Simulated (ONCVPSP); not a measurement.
## Ce: ONCV pseudisation with LDA (Perdew-Zunger), scalar-relativistic reference atom.

ONCVPSP 4.0.1 input, shortened (lines: element, Z, core and valence counts, functional; n l f; lmax; l rc ep ncon nbas qcut; lloc lpopt rc5 dvloc0; l nproj debl; icmod fcfact rcfact), LDA (Perdew-Zunger), scalar-relativistic:

```
  Ce 58.00   11    4        3      upf
    1    0    2.00
    2    0    2.00
    2    1    6.00
    3    0    2.00
    3    1    6.00
    3    2   10.00
    4    0    2.00
    4    1    6.00
    4    2   10.00
    5    0    2.00
    5    1    6.00
    4    3    1.00
    5    2    1.00
    6    0    1.50
    6    1    0.50
    3
    0    2.90    0.00    4    8    2.00
    1    3.30    0.00    4    9    3.00
    2    3.70    0.00    4    9    4.10
    3    1.55    0.00    4    9   10.20
    4    5    1.10    0.00
    0    1    1.60
    1    1    1.70
    2    2    0.60
    3    2    0.30
    2    0.40    0.65
```

(1) Is a potential produced?

Results:

(1) No. ONCVPSP 4.0.1 stopped with "optimize: ERROR ps0norm > uunorm, code will stop": the continuity conditions at rc already need more norm inside rc than the all-electron wave has, so norm conservation cannot be met. It happened in the s channel.

Cost: the ONCVPSP run behind this lasted 0.49 s of wall time on one thread (processor not recorded).
